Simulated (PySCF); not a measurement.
Heavy-atom effects in Hg(SiH3)2 ([SiH3][Hg][SiH3], H6HgSi2)

Geometry (Å), atoms numbered from 1 in this order:
```xyz
9

Hg    0.018   -0.010   -0.002
Si    0.012   -0.031    2.505
H     0.911   -1.105    3.038
H    -1.366   -0.279    3.038
H     0.487    1.280    3.053
Si    0.017    0.016   -2.511
H     1.370    0.376   -3.046
H    -0.967    1.013   -3.041
H    -0.350   -1.329   -3.060
```

Calculated values (PySCF 2.14.0): GIAO shieldings, PBE0/pcSseg-1 (x2c-TZVPall-2c with s functions decontracted on Hg), gas phase, Gaussian nuclear model, PBE0-D3(BJ)/def2-SVP geometry.

Equivalent atoms are averaged.

Isotropic shieldings, SFX2C-1e:
```json
{"atoms": "Hg1", "σ (ppm)": "6015"}
{"atoms": "H3/H4/H5/H7/H8/H9", "σ (ppm)": "27.94"}
```

Q: What does spin–orbit coupling add to each value?

A: 
```
            atoms  place against the nearest atom past Zn  spin change  σ, full (ppm)
              Hg1                                  itself        +4373          10388
H3/H4/H5/H7/H8/H9                            2 bonds away        -1.78          26.17
```

Spin change: spin–orbit X2C less spin-free X2C; at a heavy nucleus it also holds the spin-dependent field terms, which shield all compounds of the element alike (a few ppm at F already). At H3/H4/H5/H7/H8/H9 (2 bonds away): deshielded by 1.78 ppm, so its chemical shift rises against a spin-free estimate.

Q: How much does spin–orbit coupling lower the total energy, and what happens to the HOMO–LUMO gap?

A: With screened-nuclear spin–orbit coupling the energy falls by 560.4 eV, nearly all of it in the cores of the heavy atoms; the gap goes from 5.48 to 5.30 eV.

Run times: of two timed runs behind this (inputs of 9 atoms), the shorter took 48 s of wall time and the longer 3 min, on one thread of Intel Xeon Platinum 8488C. The hosts were shared, so the times are rough.
